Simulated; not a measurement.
`NCN[SiH2]N` + H₂ → `CN[SiH2]N` + NH₃  (hydrogenolysis of a C–N bond)

Isolated molecules relaxed with PBE0-D4/def2-TZVP; ΔE leaves out vibrations. CCSD(T)/CBS adds triple-zeta CCSD(T) − MP2 to the extrapolated MP2 energy (def2 sets, frozen cores). This one scheme is used for every species. Functionals use def2-TZVPP. B3LYP here is the variant with VWN-RPA as its local correlation; programs differ in this. Each species was taken in one conformer, which may not be the lowest.

**Question.** Is it downhill or uphill in electronic energy at CCSD(T)/CBS, and by how much? (Best estimate.)

**Answer.** Computed: Downhill: ΔE = -76.5 kJ/mol.

**Question.** What do these levels give: PBE-D4, r2SCAN-D4, B3LYP-D4, ωB97X-V, PBE, r2SCAN, MP2/def2-TZVPP, HF/def2-QZVPP, MP2/def2-QZVPP, SCS-MP2/def2-QZVPP, MP2/CBS(def2), CCSD/CBS(def2)? (Estimate.)

**Answer.** Computed: PBE-D4 -69.5, r2SCAN-D4 -73.2, B3LYP-D4 -74.5, ωB97X-V -73.4, PBE -73.9, r2SCAN -74.6, MP2/def2-TZVPP -73.6, HF/def2-QZVPP -90.9, MP2/def2-QZVPP -74.4, SCS-MP2/def2-QZVPP -77.0, MP2/CBS(def2) -74.8, CCSD/CBS(def2) -80.6 kJ/mol.

Largest T1 diagnostic among the species: 0.010.

In def2-TZVPP, CCSD(T) changes the Hartree–Fock value by +15.1 kJ/mol (the triples alone add +4.1 kJ/mol) and MP2 changes it by +16.8 kJ/mol. From PBE to PBE0 (25 % exact exchange), in def2-TZVPP and without D4, ΔE moves by −4.2 kJ/mol.

Wall times of runs on species here (2 to 14 atoms): PBE0-D4/def2-TZVPP single point (4 runs), 0.05 to 3 s each; CCSD(T)/def2-TZVPP single point (4 runs), 0.1 s to 4.5 min each. They ran on 2 to 4 threads of various AMD EPYC and Arm Neoverse processors (where recorded). Some hosts were shared with other jobs. The program was a development build.
